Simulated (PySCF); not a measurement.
CuF, SMILES [Cu][F], multiplicity 1. Heavy atoms are numbered as in [Cu:1][F:2].

Geometry optimised at PBE0-D3(BJ)/def2-TZVPD. The spin state was assumed, not searched.

The numbers are results of B3LYP/def2-TZVPD run with PySCF, not measurements.

Mulliken values depend strongly on the basis, most of all with diffuse functions as here. ESP charges are fitted to the potential on shells at 1.4 to 2.0 van der Waals radii. Atomic charges (e), one atom of each kind:

```tsv
atom	ESP fit	meta-Löwdin	Mulliken	IAO
Cu1	0.61	0.72	0.75	0.73
F2	-0.61	-0.72	-0.75	-0.73
```
